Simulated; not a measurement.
The structure below was handed to an optimiser as a first guess. S4Si, start arrangement: planar ring, atoms in the order S-S-Si-S-S.

```xyz
5

S      1.8195     0.0000     0.0000
S      0.5622     1.7304     0.0000
Si    -1.4720     1.0694     0.0000
S     -1.4720    -1.0694     0.0000
S      0.5622    -1.7304     0.0000
```
Charge 0, spin multiplicity 1.

**Question.** Describe the outcome of relaxing it with PBE0-D3(BJ)/def2-TZVP, restricted.

**Answer.** After 6 energy evaluations the energy has fallen by 3.57 kcal/mol and the network of the start is kept, and the end is planar, 5 bonds (4 S with 2 neighbours, 1 Si with 2 neighbours). The end point (C2v): first-order saddle, 182i cm⁻¹. The lowest imaginary mode moves mainly S1, S5, S4, S2. The symmetry of the start probably held the run here.
Displaced along the imaginary mode, the structure relaxes by a further 11.6 kcal/mol and now the bonds are those of the previous point: three-dimensional, 5 bonds (4 S with 2 neighbours, 1 Si with 2 neighbours) (now against before: S1–S5 2.00 against 2.11 Å; S1–S2 and S4–S5 2.10 against 2.08 Å; sorted bond angles differing by up to 9°; S–S–S–S torsions 55° against 0°). The end point (C2): minimum.

Final geometry:
Bonds (Å): S1–S2 2.099, S1–S5 1.997, S2–Si3 2.136, Si3–S4 2.136, S4–S5 2.099; angles (°): S2–S1–S5 99.7, S1–S2–Si3 104.4, S2–Si3–S4 101.2, Si3–S4–S5 104.4, S1–S5–S4 99.7.

Another start of this set ends 20.3 kcal/mol lower at this level (planar, 5 bonds (1 S with 1 neighbour, 3 S with 2 neighbours, 1 Si with 3 neighbours); C2v). The multiplicity was held at 1; other spin states were not compared, and one may lie lower. Bonds are judged by distance (1.2 times the sum of covalent radii, 1.32 for bridging hydrogen, 1.5 where pieces are held stiffly; atoms across a flat four-ring of two O, N, S or halogen bridges, and doubly bridged s-block atoms, are not joined).
